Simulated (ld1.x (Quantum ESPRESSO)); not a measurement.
Ac (Z = 89): PAW pseudisation with LDA (PZ), scalar-relativistic reference atom.

The input file (ld1.x (Quantum ESPRESSO) 7.5):

```
&input
   title='Ac', zed=89., rel=1, dft='PZ', iswitch=3,
   config='[Rn] 5f-2 6d2 7s1 7p0',
   nld=4, rlderiv=3.65, eminld=-8.0, emaxld=5.0, deld=0.04
 /
 &inputp
   pseudotype=3, lpaw=.true., tm=.true., lloc=-1, rcloc=2.65,
   nlcc=.true., new_core_ps=.true., rcore=0.95,
   which_augfun='PSQ', rmatch_augfun_nc=.true.,
   file_pseudopw='Ac.UPF', file_wfcaegen='ae.wfc', file_wfcncgen='nc.wfc', file_beta='beta', file_chi='chi', file_wfcusgen='us.wfc'
 /
8
6S  1  0   2.00   0.00  2.05  2.40  0.0
7S  2  0   1.00   0.00  2.05  2.40  0.0
6P  2  1   6.00   0.00  3.05  3.35  0.0
7P  3  1   0.00   0.00  3.05  3.35  0.0
5D  3  2  10.00   0.00  1.65  1.75  0.0
6D  4  2   2.00   0.00  1.65  1.75  0.0
5F  4  3  -2.00   0.30  2.25  3.00  0.0
5F  4  3  -2.00   2.25  2.25  3.00  0.0
 &test
   configts(1)='5d10 6s2 6p6 6d2 7s1 7p0'
 /
```

Command:

```bash
ld1.x < Ac.in > Ac.out
```

The program printed (shortened: banner, matrices, multipoles, cross overlaps and the repeated all-electron block are left out):

```
Program LD1 v.7.5
     --------------------------- All-electron run ----------------------------

     Ac
     scalar relativistic calculation

     atomic number is 89.00
     dft =PZ   lsd =0 sic =0 latt =0  beta=0.20 tr2=1.0E-14
     Exchange-correlation= PZ
                           (   1   1   0   0   0   0   0)
     mesh =1289 r(mesh) = 100.62127 a.u. xmin = -7.00 dx = 0.01250
     1 Ry =  13.60569312 eV, c = 137.03599908

     n l     nl                  e(Ry)          e(Ha)          e(eV)
     1 0     1S 1( 2.00)     -7867.5327     -3933.7664   -107043.2362
     2 0     2S 1( 2.00)     -1452.4471      -726.2236    -19761.5501
     2 1     2P 1( 6.00)     -1219.5833      -609.7916    -16593.2759
     3 0     3S 1( 2.00)      -362.1228      -181.0614     -4926.9314
     3 1     3P 1( 6.00)      -296.9501      -148.4750     -4040.2113
     4 0     4S 1( 2.00)       -89.8686       -44.9343     -1222.7244
     4 1     4P 1( 6.00)       -68.5584       -34.2792      -932.7848
     3 2     3D 1(10.00)      -237.5727      -118.7864     -3232.3416
     5 0     5S 1( 2.00)       -19.2615        -9.6308      -262.0667
     5 1     5P 1( 6.00)       -12.8107        -6.4054      -174.2986
     4 2     4D 1(10.00)       -46.1714       -23.0857      -628.1935
     6 0     6S 1( 2.00)        -2.9419        -1.4710       -40.0267
     5 2     5D 1(10.00)        -5.8334        -2.9167       -79.3673
     4 3     4F 1(14.00)       -22.0685       -11.0343      -300.2573
     6 1     6P 1( 6.00)        -1.4352        -0.7176       -19.5275
     6 2     6D 1( 2.00)        -0.1453        -0.0726        -1.9765
     7 0     7S 1( 1.00)        -0.2804        -0.1402        -3.8155
     7 1     7P 1( 0.00)        -0.0842        -0.0421        -1.1450

     final scf error:  8.7E-15 reached in  24 iterations

     Etot =  -51381.511454 Ry,  -25690.755727 Ha, -699081.077038 eV

     Ekin =   59686.215686 Ry,   29843.107843 Ha,  812072.334290 eV
     Encl = -129479.100198 Ry,  -64739.550099 Ha,-1761652.903132 eV
     Eh   =   19275.130146 Ry,    9637.565073 Ha,  262251.505675 eV
     Exc  =    -863.757088 Ry,    -431.878544 Ha,  -11752.013871 eV

     normalization and overlap integrals

     s(1S/1S) =  1.000000  <r> =   0.0143  <r2> =    0.0003  r(max) =   0.0086
     s(2S/2S) =  1.000000  <r> =   0.0602  <r2> =    0.0043  r(max) =   0.0510
     s(2P/2P) =  1.000000  <r> =   0.0556  <r2> =    0.0038  r(max) =   0.0428
     s(3S/3S) =  1.000000  <r> =   0.1553  <r2> =    0.0276  r(max) =   0.1439
     s(3P/3P) =  1.000000  <r> =   0.1588  <r2> =    0.0293  r(max) =   0.1457
     s(4S/4S) =  1.000000  <r> =   0.3378  <r2> =    0.1288  r(max) =   0.3203
     s(4P/4P) =  1.000000  <r> =   0.3628  <r2> =    0.1494  r(max) =   0.3409
     s(3D/3D) =  1.000000  <r> =   0.1443  <r2> =    0.0243  r(max) =   0.1193
     s(5S/5S) =  1.000000  <r> =   0.7135  <r2> =    0.5691  r(max) =   0.6696
     s(5P/5P) =  1.000000  <r> =   0.8045  <r2> =    0.7267  r(max) =   0.7493
     s(4D/4D) =  1.000000  <r> =   0.3775  <r2> =    0.1641  r(max) =   0.3452
     s(6S/6S) =  1.000000  <r> =   1.5984  <r2> =    2.8557  r(max) =   1.4533
     s(5D/5D) =  1.000000  <r> =   0.9611  <r2> =    1.0506  r(max) =   0.8597
     s(4F/4F) =  1.000000  <r> =   0.3788  <r2> =    0.1688  r(max) =   0.3009
     s(6P/6P) =  1.000000  <r> =   1.9833  <r2> =    4.4361  r(max) =   1.7531
     s(6D/6D) =  1.000000  <r> =   3.6936  <r2> =   16.4203  r(max) =   2.7152
     s(7S/7S) =  1.000000  <r> =   4.3940  <r2> =   21.8276  r(max) =   3.7579
     s(7P/7P) =  1.000000  <r> =   6.4646  <r2> =   47.7635  r(max) =   5.3998

     ------------------------ End of All-electron run ------------------------

     --------------------- Generating PAW atomic setup --------------------

      Generating local potential from pseudized AE potential:
      Matching radius rcloc =   2.6500

      Local pseudo, rcloc= 2.681 Estimated cut-off energy=     3.48 Ry

      Computing core charge for nlcc:

       r > 0.95 : true rho core
      Core charge pseudized with two Bessel functions
      Integrated core pseudo-charge :  17.73
      Wfc-us  6S rcutus= 2.426  Estimated cut-off energy=     9.34 Ry
      Wfc-us  7S rcutus= 2.426  Estimated cut-off energy=    18.47 Ry
      Wfc-us  6P rcutus= 3.358  Estimated cut-off energy=     7.73 Ry
      Wfc-us  7P rcutus= 3.358  Estimated cut-off energy=    14.39 Ry
      Wfc-us  5D rcutus= 1.753  Estimated cut-off energy=    40.81 Ry
      Wfc-us  6D rcutus= 1.753  Estimated cut-off energy=    33.06 Ry
      Wfc-us  5F rcutus= 2.963  Estimated cut-off energy=    23.84 Ry
      Wfc-us  5F rcutus= 2.963  Estimated cut-off energy=    17.63 Ry

     Required augmentation: PSQ   radius:    3.350000
      Problem with multipole  2  0:  7  3 l3=  3      0.0000167
      Problem with multipole  2  0:  8  3 l3=  3     -0.0000170

     Q pseudized with Bessel functions
     Expected ecutrho=     167.4753 due to l1=  2   l2=  3

     Estimated PAW energy =-1141.244752 Ryd

     ------------------- End of pseudopotential generation -------------------

     Computing logarithmic derivative in   3.64236
     Computing logarithmic derivative in   3.64236
     Computing the partial wave expansion
     R is outside the sphere for l=    0 j= 0.00
     R is outside the sphere for l=    0 j= 0.00
     R is outside the sphere for l=    1 j= 0.00
     R is outside the sphere for l=    1 j= 0.00
     R is outside the sphere for l=    2 j= 0.00
     R is outside the sphere for l=    2 j= 0.00
     R is outside the sphere for l=    3 j= 0.00
     R is outside the sphere for l=    3 j= 0.00

     ---------------------- Testing the pseudopotential ----------------------

     Ac
     scalar relativistic calculation

     atomic number is 89.00   valence charge is 21.00
     dft = SLA  PZ   NOGX NOGC   lsd =0 sic =0 latt =0  beta=0.20 tr2=1.0E-14
     mesh =1289 r(mesh) = 100.62127 xmin = -7.00 dx = 0.01250

     n l     nl             e AE (Ry)        e PS (Ry)    De AE-PS (Ry)
     3 2     5D   1(10.00)       -5.83339       -5.83335       -0.00004
     1 0     6S   1( 2.00)       -2.94190       -2.94188       -0.00003
     2 1     6P   1( 6.00)       -1.43524       -1.43529        0.00004
     4 2     6D   1( 2.00)       -0.14527       -0.14529        0.00002
     2 0     7S   1( 1.00)       -0.28044       -0.28039       -0.00005
     3 1     7P   1( 0.00)       -0.08416       -0.08416        0.00000

     eps = 3.6E-15  iter = 14

     Etot =  -51381.511454 Ry,  -25690.755727 Ha, -699081.077038 eV
     Etotps = -1141.244746 Ry,    -570.622373 Ha,  -15527.425799 eV

     Ekin =     575.972258 Ry,     287.986129 Ha,    7836.501790 eV
     Encl =   -1105.363422 Ry,    -552.681711 Ha,  -15039.235507 eV
     Ehrt =     251.903127 Ry,     125.951563 Ha,    3427.316642 eV
     Ecxc =    -863.756710 Ry,    -431.878355 Ha,  -11752.008724 eV
     (Ecc =     -49.133340 Ry,     -24.566670 Ha,    -668.493148 eV)

     ---------------------- End of pseudopotential test ----------------------
```

The ghost test of this file was not conclusive. Its overlap operator is not positive definite in a basis up to 400 Ry (lowest eigenvalue s -1.61, p -0.16), so the file is unfit for use: the generalised eigenproblem breaks down once the basis is large enough, and its test numbers describe a broken file.

Generation and configuration tests took about 1.6 s on one core of a shared server CPU.

Transferability test of the new file with ld1.x, input:

```
&input
   title='Ac', zed=89., rel=1, dft='PZ', iswitch=2,
   config='[Rn] 5f-2 6d2 7s1 7p0'
 /
 &test
   file_pseudo='Ac.UPF', nconf=10,
   configts(1)='5d10 6s2 6p6 6d2 7s1 7p0',
   configts(2)='5d10 6s2 6p6 6d1 7s2 7p0',
   configts(3)='5d10 6s2 6p6 6d1 7s1 7p0',
   configts(4)='5d10 6s2 6p6 6d1 7s0 7p0',
   configts(5)='5d10 6s2 6p5 6d1 7s2 7p0',
   configts(6)='5d10 6s2 6p6 6d0 7s2 7p0',
   configts(7)='5d10 6s2 6p6 6d0 7s2 7p1',
   configts(8)='5d10 6s1 6p6 6d1 7s2 7p0',
   configts(9)='5d10 6s2 6p6 6d2 7s1 7p0', lsdts(9)=1,
   configts(10)='5d10 6s2 6p6 6d1 7s2 7p0', lsdts(10)=1
 /
```

```bash
ld1.x < Ac.test.in > Ac.test.out
```

Pseudopotential blocks of its output, shortened (energy terms left out):

```
     ---------------------- Testing the pseudopotential ----------------------

     n l     nl             e AE (Ry)        e PS (Ry)    De AE-PS (Ry)
     3 2     5D   1(10.00)       -5.83339       -5.83335       -0.00004
     1 0     6S   1( 2.00)       -2.94190       -2.94188       -0.00003
     2 1     6P   1( 6.00)       -1.43524       -1.43529        0.00004
     4 2     6D   1( 2.00)       -0.14527       -0.14529        0.00002
     2 0     7S   1( 1.00)       -0.28044       -0.28039       -0.00005
     3 1     7P   1( 0.00)       -0.08416       -0.08416        0.00000

     eps = 3.7E-15  iter = 14

     Etot =  -51381.511454 Ry,  -25690.755727 Ha, -699081.077039 eV
     Etotps = -1141.244746 Ry,    -570.622373 Ha,  -15527.425799 eV

     ---------------------- End of pseudopotential test ----------------------
```

The test run then stopped with an error in new_paw_hamiltonian: “negative rho”.
